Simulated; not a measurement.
Reactions of CH$_{3}$BFN (`BC(=N)F`).

Program: an electronic-structure code. Geometries: PBE0-D4/def2-TZVP. ΔE: electronic, gas phase. CCSD(T)/CBS adds triple-zeta CCSD(T) − MP2 to the extrapolated MP2 energy (def2 sets, frozen cores). This one scheme is used for every species. DFT in def2-TZVPP. One conformer a species, not always the lowest. Close contacts that the SMILES don't draw, and that count in the energies: O···B 1.66 Å in `BC(=O)N=C`; Cl···B 2.33 Å in `B[Si](O)([SiH3])Cl`.

| reaction | CCSD(T)/CBS(def2) (kJ/mol) |
| --- | --- |
| `BC(=N)F` + `O[SiH3]` → `N=C(F)O[SiH3]` + BH₃ | ? |
| `BC(=N)F` + `C=C(N)O` → `BOC(=C)N` + `N=CF` | ? |
| `BC(=N)F` + `C=NC=O` → `BC(=O)N=C` + `N=CF` | 6 |
| `BC(=N)F` + `N[SiH3]` → `BN[SiH3]` + `N=CF` | -138 |
| `BC(=N)F` + `O[SiH]([SiH3])Cl` → `B[Si](O)([SiH3])Cl` + `N=CF` | 36 |
| `BC(=N)F` + `[SiH3]N[SiH3]` → `BN([SiH3])[SiH3]` + `N=CF` | ? |
| `BC(=N)F` + `BS` → `N=C(F)BS` + BH₃ | -9 |
| `BC(=N)F` + `CO[SiH2]N` → `BN[SiH2]OC` + `N=CF` | -130 |
| `BC(=N)F` + `CF` → `BC(=N)CF` + H–F | -14 |

Question: Fill in the missing values. (Estimate.)

Answer: The calculation gave: `BC(=N)F` + `O[SiH3]` → `N=C(F)O[SiH3]` + BH₃: +45.3 kJ/mol; `BC(=N)F` + `C=C(N)O` → `BOC(=C)N` + `N=CF`: -122.7 kJ/mol; `BC(=N)F` + `[SiH3]N[SiH3]` → `BN([SiH3])[SiH3]` + `N=CF`: -123.6 kJ/mol.

Largest T1 diagnostic: 0.018, for `BC(=O)N=C`.

Wall-clock times of runs on species here (2 to 13 atoms): PBE0-D4/def2-TZVPP single point (22 runs), 0.15 to 7.5 s each; PBE0-D4/def2-TZVP vibrational analysis (18 runs), 1.2 s to 3.5 min each. They ran on 2 to 4 threads of various AMD EPYC, Arm Neoverse and Intel Xeon processors (where recorded). Some hosts were shared with other jobs. The program was a development build.
